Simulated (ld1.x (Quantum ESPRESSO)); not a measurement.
**BP86 ultrasoft dataset for thorium (Th), fully relativistic all-electron reference.**

ld1.x (Quantum ESPRESSO) 7.5 input, shortened:

```
&input
   title='Th', zed=90., rel=2, dft='BP', iswitch=3,
   config='[Rn] 5f0 6d2 7s2 7p0', rel_dist='average'
 /
 &inputp
   pseudotype=3, tm=.true., lloc=-1, rcloc=1.95,
   nlcc=.true., new_core_ps=.true.
 /
8
6S  1  0   2.00   0.00  2.35  2.70  0.0
7S  2  0   2.00   0.00  2.35  2.70  0.0
6P  2  1   6.00   0.00  2.65  3.10  0.0
7P  3  1   0.00   0.00  2.65  3.10  0.0
6D  3  2   2.00   0.00  3.20  3.40  0.0
6D  3  2   0.00   1.30  3.20  3.40  0.0
5F  4  3   0.00   0.00  1.45  1.80  0.0
5F  4  3   0.00   1.75  1.45  1.80  0.0
 &test
   configts(1)='5f0 6s2 6p6 6d2 7s2 7p0'
 /
```

Open shells are filled in proportion to 2j + 1 (rel_dist='average').

All-electron outer shells of the reference configuration (BP86, scalar-relativistic, ld1.x):

| shell | level (eV) | outermost node (bohr) | outermost maximum (bohr) |
| --- | --- | --- | --- |
| 5p | -190.68 | 0.42 | 0.73 |
| 5d | -90.99 | 0.44 | 0.83 |
| 6s | -46.02 | 0.81 | 1.40 |
| 6p | -23.43 | 0.92 | 1.67 |
| 7s | -4.55 | 1.82 | 3.53 |
| 5f | -3.91 | 0.46 | 1.15 |
| 6d | -3.20 | 1.13 | 2.43 |
| 7p | -1.33 | 2.27 | 4.89 |

(1) Is a potential produced?

Answers

(1) No. ld1.x (Quantum ESPRESSO) 7.5 stopped with "chargeps: negative rho": the pseudo-density turned negative during the self-consistent test, most likely because a state had been found with a wrong node count and its wave set to zero before. Before that it printed "Warning: n=1, l=0 expected 0 nodes, found 1".

Timing: the calculation behind this lasted 0.99 s of wall time on one thread (processor not recorded).
